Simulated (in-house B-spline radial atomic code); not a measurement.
Radial electron density of the californium ion Cf³⁰⁺, [Xe] 4f14. Level of theory: Dirac-Kohn-Sham B3LYP, spherical fractional occupations, Fermi nucleus of rms radius 5.84348 fm; calculated with a B-spline radial code for spherical atoms.

Columns: r (bohr), 4πr²n(r) (electrons per bohr), bar.

```
0.000249    4.968 #
0.000303    6.617 ##
0.000369    8.753 ##
 0.00045    11.53 ###
0.000548    15.04 ###
0.000667     19.5 #####
0.000813    25.14 ######
 0.00099    32.13 #######
 0.00121    40.89 #########
 0.00147    51.13 ############
 0.00179    63.37 ###############
 0.00218    77.43 ##################
 0.00266    93.17 ######################
 0.00324    109.7 #########################
 0.00394    125.8 #############################
 0.00481    140.6 #################################
 0.00586    151.7 ###################################
 0.00713    157.5 ####################################
 0.00869    157.2 ####################################
  0.0106    151.4 ###################################
  0.0129    143.1 #################################
  0.0157    137.6 ################################
  0.0191    140.3 ################################
  0.0233    153.9 ####################################
  0.0284    174.2 ########################################
  0.0346      190 ############################################
  0.0422    189.8 ############################################
  0.0514    173.2 ########################################
  0.0626    156.5 ####################################
  0.0763    159.4 #####################################
  0.0929    179.8 ##########################################
   0.113    188.2 ############################################
   0.138    162.8 ######################################
   0.168    127.5 ##############################
   0.205    120.9 ############################
   0.249    135.1 ###############################
   0.304      127 #############################
    0.37    89.08 #####################
   0.451    52.88 ############
   0.549    33.59 ########
   0.669    20.11 #####
   0.815    8.233 ##
   0.993    1.892 
    1.21   0.2164 
    1.47  0.01151 
     1.8 0.000185 
    2.19 1.214e-06
```

On this grid the curve has 4 maxima, near 0.00713, 0.0346, 0.113, 0.249 bohr.

The 5p1/2 radial function P(r) = rR(r), positive near the nucleus, with its small component Q(r) (sign convention: Q ≈ (P' + κP/r)/2c):

```csv
r (bohr),P,Q
0.000204,0.01006,0.02701
0.000303,0.01486,0.03588
0.00045,0.02114,0.04718
0.000667,0.02962,0.06139
0.00099,0.04158,0.07911
0.00147,0.05889,0.1006
0.00218,0.08441,0.1253
0.00324,0.1228,0.1519
0.00481,0.1798,0.1759
0.00713,0.2608,0.1897
0.0106,0.3656,0.1814
0.0157,0.4688,0.1384
0.0233,0.5003,0.0554
0.0346,0.3312,-0.04589
0.0514,-0.1258,-0.1065
0.0763,-0.6321,-0.06722
0.113,-0.501,0.03692
0.168,0.5124,0.07003
0.249,0.9163,-0.007224
0.37,-0.4999,-0.05038
0.549,-1.628,-0.01222
0.815,-0.8827,0.008696
1.21,-0.1207,0.002195
1.8,-0.002654,6.357e-05
```

Timing: the calculation behind this took 1.3 s of wall time on one thread (processor not recorded).
